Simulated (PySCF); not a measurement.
# Quadrupolar nuclei of `Cc1cccc(C(F)(F)F)[o+]1` in NMR

Species: C7H6F3O (charge +1).
Cartesian coordinates in Å at the GFN2-xTB level; atoms count from 1:
```xyz
17
C7H6F3O angstrom
C     -2.4064   -0.7036    0.6479
C     -1.1858   -0.0577    0.1445
C     -1.1590    1.1419   -0.5755
C      0.0549    1.6508   -0.9961
C      1.2356    0.9527   -0.6926
C      1.1124   -0.2133    0.0169
C      2.3173   -1.0730    0.4262
F      3.0511   -1.3646   -0.6433
F      3.0827   -0.4003    1.2818
F      1.9234   -2.1982    0.9984
O     -0.0574   -0.6819    0.4106
H     -2.9468   -0.0297    1.3154
H     -2.1670   -1.6226    1.1779
H     -3.0875   -0.9271   -0.1754
H     -2.0855    1.6522   -0.7914
H      0.1052    2.5754   -1.5532
H      2.2058    1.3110   -1.0020
```

Computed at PBE0/pcSseg-1 (PySCF, non-relativistic):

| atom | environment | nucleus | spin I | Q (b) | CQ = χzz (MHz) | η |
| --- | --- | --- | --- | --- | --- | --- |
| O11 | ring oxygen | 17O | 5/2 | -0.0256 | -8.419 | 0.700 |

Task: PQ = |CQ|√(1 + η²/3), νQ = 3|CQ|/[2I(2I − 1)], ν0 = |g|·7.62259 MHz/T·B with g(17O) = −0.75752: values at 28.2 T?

Result: 
| atom | PQ (MHz) | νQ (MHz) | ν0 (MHz) | νQ/ν0 |
| --- | --- | --- | --- | --- |
| O11 | 9.081 | 1.263 | 162.83 | 0.008 |

For O11: PQ = 8.419 × 1.0787, νQ = 8.419 × 0.1500, ν0 = 5.7742 MHz/T × 28.2 T.

Task: For half-integer spins with νQ below a tenth of ν0, find the second-order shift of the centre of gravity of the central transition at 28.2 and 35.2 T.

Result: δ = −(3/40)(PQ/ν0)² [I(I + 1) − 3/4]/[I²(2I − 1)²], in ppm:

```csv
site,28.2 T,35.2 T
17O at O11,-18.7,-12
```

Task: Take a correlation time of 4 ps, isotropic tumbling and extreme narrowing. What quadrupolar relaxation rates and linewidths follow?

Result: Rate = (3π²/10) PQ² τc (2I + 3)/[I²(2I − 1)], the same for T1 and T2; width = rate/π.

```csv
site,spin factor (2I + 3)/[I²(2I − 1)],1/T1 (s⁻¹),T1 (ms),linewidth (Hz)
17O at O11,0.320,313,3.2,99.5
```

Geometry: GFN2-xTB; no solvent, vibrations or thermal averaging. GFN2-xTB bond lengths can be off by several hundredths of an ångström, more for odd bonds, and the gradients follow them. The basis is small and wasn't made for field gradients, so the couplings can be 20 % off.

These values come from a run that also computed NMR shieldings. The run took 46 s wall on one thread, Arm Neoverse V1 (aarch64), no GPU, on a shared host, and the process peaked at 0.96 GiB of memory.
